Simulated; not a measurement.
Total energies of ZnMe(SMe) (C₂H₆SZn) from the program at PBE-D4/def2-TZVPD, gas phase (1 Eh = 27.2114 eV = 2625.5 kJ/mol). The reference geometry is relaxed at PBE-D4/def2-SVP.

```xyz
10

Zn   -0.485    0.332   -0.677
C    -2.026    1.382   -0.140
H    -1.717    2.279    0.434
H    -2.714    0.786    0.493
H    -2.592    1.725   -1.031
S     1.249   -0.847   -1.326
C     1.943   -1.327    0.315
H     2.253   -0.449    0.916
H     2.846   -1.935    0.111
H     1.242   -1.948    0.906
```

```json
{"state": "charge 0 singlet", "geometry": "reference", "energy (Eh)": "-2256.93257"}
{"state": "charge -1 doublet", "geometry": "reference", "energy (Eh)": "-2256.92290"}
{"state": "free Zn atom (singlet)", "geometry": "–", "energy (Eh)": "-1779.12990"}
{"state": "free C atom (triplet)", "geometry": "–", "energy (Eh)": "-37.79605"}
{"state": "free H atom (doublet)", "geometry": "–", "energy (Eh)": "-0.49962"}
{"state": "free S atom (triplet)", "geometry": "–", "energy (Eh)": "-397.93910"}
```

Question: Work out the vertical electron affinity, to the doublet.

Answer: E(charge 0 singlet) − E(charge -1 doublet) = -2256.93257 − (-2256.92290) = -0.00967 Eh = -0.26 eV; negative, so the extra electron isn't bound.

Question: What is the binding energy per atom against free atoms?

Answer: Atoms: 1 × (-1779.12990) + 2 × (-37.79605) + 6 × (-0.49962) + 1 × (-397.93910) = -2255.65882 Eh. Binding: -2255.65882 − (-2256.93257) = 1.27375 Eh = 34.66 eV, or 3.47 eV for each of 10 atoms (no zero-point energy, no counterpoise term).

At PBE-D4/def2-TZVPD the highest occupied level of the charge -1 doublet lies above zero (up to 1.68 eV). By energy differences it is unbound by 0.26 eV (vertical, to the charge 0 singlet, at PBE-D4/def2-TZVPD) and held by the finite basis.

Of two timed runs behind this (PBE-D4/def2-TZVPD single point; inputs of 10 atoms), the shorter needed 2.5 s of wall time and the longer 7 s, on 4 threads of Arm Neoverse V1. Launch command: `dft run in.yaml --threads 4 --pin off --events-out ev --progress --plain --max-ram 3916MiB`. The hosts were shared with other jobs. The program was a development build.
